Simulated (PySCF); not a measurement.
# Spinor energies of Mt(100+) (meitnerium, charge +100)

Start: [He] 2s2 2p5; 2p1/2 filled at m_j = -1/2, +1/2; 2p3/2 filled at m_j = -1/2, +1/2, +3/2. Calculated with PySCF 2.14 in an uncontracted even-tempered set (15 s from 120 bohr⁻², ratio 2.4; 14 p from 150 bohr⁻², ratio 2.4; 5 d from 500 bohr⁻², ratio 2.6; 4 f from 750 bohr⁻², ratio 2.6): generalised Hartree-Fock with the X2C-1e Hamiltonian and a Gaussian nucleus; one run each with spin-orbit coupling (SO) switched off, then screened by Boettger's factors.

```tsv
spinor shell	electrons	ε, spin-free (eV)	ε, screened SO (eV)	weight of nominal j (screened SO)	rms radius, screened SO (bohr)
1s1/2	2	-191326.0	-191079.6	1.000	0.0114
2s1/2	2	-47714.9	-47645.2	1.000	0.0460
2p1/2	2	-39466.8	-46847.1	1.000	0.0376
2p3/2	3	-39466.8	-37260.0	1.000	0.0490
```

```csv
quantity,spin-free,screened SO
E (hartree),-25790.30161,-26097.74815
M_J,3/2,3/2
⟨J²⟩,3.750,3.750
⟨L²⟩,2.000,2.175
⟨S²⟩,0.750,0.926
```

Each row is a mean over spinors that exchange with the open shell spreads, by up to 110.67 eV (2s1/2).

Breit and QED terms are absent; they matter most for the inner s and p1/2 levels.

Densities and radii are taken from the X2C orbitals without a picture-change correction, which distorts them close to the nucleus.

Without spin-orbit coupling the j labels of p, d and f shells carry no meaning; the spin-free column gives the mean over the occupied spinors of each nl shell.

Two timed runs behind this needed 4.6 s of wall time each, on one thread of Arm Neoverse V1. The hosts were shared with other jobs, which can slow a run. Work shared with other runs, such as the integrals, isn't counted.
